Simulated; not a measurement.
Al3+, 10 electrons, occupied as [He] 2s2 2p5.75 3d0.25 (fractional occupations, a model configuration). Calculated with a radial shooting solver on a logarithmic mesh with Libxc functionals: scalar-relativistic Kohn-Sham, SCAN, spin-unpolarised, spherical densities, finite nucleus; meta-GGA in the generalised Kohn-Sham scheme; Fermi nuclear charge, rms radius 3.061 fm.

Unscreened Slater integrals over Kohn-Sham orbitals (eV).

integral       value
F0(3d,3d)     8.4960
F2(3d,3d)     4.3557
F4(3d,3d)     2.8144
F0(3d,2p)     11.171
F2(3d,2p)     1.3560
G1(3d,2p)    0.70094
G3(3d,2p)    0.39122
F0(3d,2s)     11.172
G2(3d,2s)    0.50707
F0(3d,1s)     11.229
G2(3d,1s)  0.0022951
F0(2p,2p)     42.585
F2(2p,2p)     19.515
F0(2p,2s)     41.046
G1(2p,2s)     24.600
F0(2p,1s)     60.154
G1(2p,1s)     7.9214
F0(2s,2s)     40.071
F0(2s,1s)     56.708
G0(2s,1s)     4.5270
F0(1s,1s)     213.22

Derived for the open shells (J is the average intra-shell exchange parameter used in DFT+U). 2p: J = F2/5 = 3.903 eV. 3d: Racah B = F2/49 - 5 F4/441 = 0.05698 eV, C = 35 F4/441 = 0.2234 eV, C/B = 3.92, F4/F2 = 0.646, J = (F2 + F4)/14 = 0.5121 eV.

The run behind this took 0.06 s on one thread of Arm Neoverse V2. The host was shared with other jobs, which can slow a run.
